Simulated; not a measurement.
Reaction (atomization): `C=[CH][Ga]([F])[F]` → 2 C• + 2 F• + Ga• + 3 H•

Gas-phase electronic energies from the program, PBE0-D4/def2-TZVP geometries. CCSD(T)/CBS adds triple-zeta CCSD(T) − MP2 to the extrapolated MP2 energy (def2 sets, frozen cores). This one scheme is used for every species, atoms too. DFT in def2-TZVPP. B3LYP here is the variant with VWN-RPA as its local correlation; programs differ in this. Open shells (•) are unrestricted, without spin–orbit coupling. Spin–orbit coupling would lower the free atoms: a little for C, F; clearly for Ga. For Ga outer-core shells are correlated without core-valence functions, so the limit isn't a true one: a few kJ/mol of doubt a bond, and 10 to 20 or more in all where bonds break to atoms. Scalar relativity is left out up to krypton. One conformer a species, not always the lowest.

Q: What is ΔE at CCSD(T)/CBS? (An estimate is asked.)

A: The calculation gave: +3135.7 kJ/mol.

Q: What do these levels give: LDA (SPW92), revPBE-D4, BLYP-D4, r2SCANh-D4, BHLYP-D4, revPBE, PBE0, B3LYP, BHLYP, CAM-B3LYP, CCSD(T)/def2-SVP, HF/def2-QZVPP? (An estimate is asked.)

A: the program gave: LDA (SPW92) 3601.5, revPBE-D4 3104.3, BLYP-D4 3114.8, r2SCANh-D4 3109.7, BHLYP-D4 2991.0, revPBE 3062.2, PBE0 3107.0, B3LYP 3077.2, BHLYP 2972.2, CAM-B3LYP 3117.7, CCSD(T)/def2-SVP 2987.8, HF/def2-QZVPP 2292.7 kJ/mol.

Largest T1 diagnostic among the species: 0.014.

At CCSD(T), def2-SVP lies −147.9 kJ/mol from the extrapolated value and def2-TZVPP −67.4 kJ/mol: correlation converges slowly with the basis, and small sets miss more of it in the bonded molecule than in its fragments. In def2-TZVPP, CCSD(T) changes the Hartree–Fock value by +782.1 kJ/mol (the triples alone add +55.4 kJ/mol) and MP2 changes it by +884.3 kJ/mol; breaking electron pairs costs correlation energy, which Hartree–Fock lacks.

For atomizations the MP2-based limit and the directly extrapolated one differ by several kJ/mol either way, and by 10 to 25 for some Ge, Se and Sn compounds, so smaller differences from it don't rank the levels.

Wall times of runs on species here (8 atoms): revPBE-D4/def2-TZVPP single point, 0.85 s; PBE-D4/def2-TZVPP single point, 1.1 s; BHLYP-D4/def2-TZVPP single point, 1.4 s; CCSD(T)/def2-SVP single point, 3.1 s; PBE0-D4/def2-TZVP relaxation, 14 s; PBE0-D4/def2-TZVP vibrational analysis, 58 s. They ran on 4 threads of Intel Xeon 6975P-C. The hosts were shared, and the program was a development build.
